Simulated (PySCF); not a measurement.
Spectrum to structure. Method: TDDFT wB97X-D/def2-SVPD, vertical, gas phase, core orbitals frozen in the response (PySCF). Geometries: GFN2-xTB, one conformer each.

```
state  λ (nm)       f
   S1   217.0  0.0029
   S2   209.2   0.063
   S3   199.7   0.020
   S4   192.5  0.0083
   S5   189.5   0.063
   S6   182.6   0.016
   S7   180.1   0.124
   S8   178.5   0.088
```

Task: Which structure fits? All have the formula C5H9NOSi.
A. `COc1ccn([SiH3])c1`
B. `C(=N\[H])/CCO[SiH2]C#C`
C. `O([SiH3])c1cccn1C`

Result: A. Its S1, at 5.71 eV, is the highest among the candidates; the nearest of the others has S1 at 5.39 eV. S1 is HOMO→LUMO (91%). Löwdin shares by element: HOMO carbon 58% or more, oxygen 18% (atoms not listed hold the other 24%); LUMO silicon 42%, hydrogen 31% or more (atoms not listed hold the other 27%). At the same level the other candidates give, for their lowest levels:
- `Cn1cccc1O[SiH3]`: 230 nm (f 0.000); 202 nm (f 0.130); 200 nm (f 0.107); 192 nm (f 0.004); 186 nm (f 0.036); T1 4.42 eV; HOMO -7.39, LUMO 1.82 eV
- `[H]/N=C/CCO[SiH2]C#C`: 236 nm (f 0.002); 206 nm (f 0.001); 194 nm (f 0.002); 189 nm (f 0.001); 176 nm (f 0.003); T1 4.51 eV; HOMO -9.24, LUMO 1.18 eV

Conformer computed: `[CH3:1][O:2][c:3]1[cH:4][cH:5][n:6]([SiH3:7])[cH:8]1`: C1–O2–C3–C4 180°.
Triplets come from the Tamm–Dancoff approximation.

Cost: 3 timed runs behind this (TDDFT wB97X-D/def2-SVPD; inputs of 17 atoms) took 57 s to 2.5 min of wall time each, on one thread of various Arm Neoverse and Intel Xeon processors. The hosts were shared with other jobs.
